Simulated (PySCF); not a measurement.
PySCF job for Al(H)(Cl)2(MeCN) (C2H4AlCl2N), SMILES N#CC.[Cl][AlH][Cl] (of its parts, which are bonded in the computed structure), neutral, multiplicity 1, C-PCM-M06-2X/def2-SVP. Geometry: B3LYP-D3(BJ)/def2-SVP. The structure was generated by enumeration; whether it is a known compound was not checked.

```python
import numpy as np
from pyscf import gto, scf, dft
from pyscf.solvent import pcm

mol = gto.M(
    atom='''
    Al    0.61752756   -0.85106618   -0.11174969
    H     1.88512079   -1.14364047   -0.99790977
    Cl    0.90994727   -0.59325527    1.98994910
    Cl   -1.22125724   -1.79127233   -0.66310882
    C    -0.51588235    3.50154738   -1.16680564
    C    -0.13515963    2.13663181   -0.85622524
    N     0.16103207    1.05232038   -0.60448335
    H    -1.56034515    3.52329999   -1.51281264
    H     0.13741804    3.90000661   -1.95749255
    H    -0.41875535    4.12584567   -0.26575511
    ''',
    basis='def2-SVP',
    charge=0,
    spin=0,
    max_memory=1600,
    verbose=3,
)
mf = dft.RKS(mol, xc='m06-2x').density_fit(auxbasis='def2-universal-jkfit')
mf.grids.level = 4
mf.conv_tol = 1e-9
mf.max_cycle = 100
mf.kernel()
res = {}
for name, eps in {'water': 78.355, 'N,N-dimethylformamide': 37.219, 'n-hexane': 1.8819}.items():
    s = mf.PCM()
    s.with_solvent.method, s.with_solvent.eps, s.with_solvent.lebedev_order = 'C-PCM', eps, 29
    s.kernel(mf.make_rdm1())
    res[name] = (s.e_tot, eps, s.dip_moment(), s.mo_energy, s.converged)
    print(f'{name}: electrostatic solvation free energy {(s.e_tot - mf.e_tot) * 627.509474:.3f} kcal/mol')
```

Program output:

```
converged SCF energy = -1295.79568897229

WARN: PCM is an experimental feature. It is still in testing.
Features and APIs may be changed in the future.

converged SCF energy = -1295.81917871262
Dipole moment(X, Y, Z, Debye): -1.23792, 10.50419, -3.74919
water: electrostatic solvation free energy -14.740 kcal/mol

WARN: PCM is an experimental feature. It is still in testing.
Features and APIs may be changed in the future.

converged SCF energy = -1295.81879863581
Dipole moment(X, Y, Z, Debye): -1.23492, 10.47954, -3.74046
N,N-dimethylformamide: electrostatic solvation free energy -14.502 kcal/mol

WARN: PCM is an experimental feature. It is still in testing.
Features and APIs may be changed in the future.

converged SCF energy = -1295.80610842945
Dipole moment(X, Y, Z, Debye): -1.14086,  9.67064, -3.45067
n-hexane: electrostatic solvation free energy -6.538 kcal/mol
```

The run converged.

Cost: roughly 2.6 core-minutes.
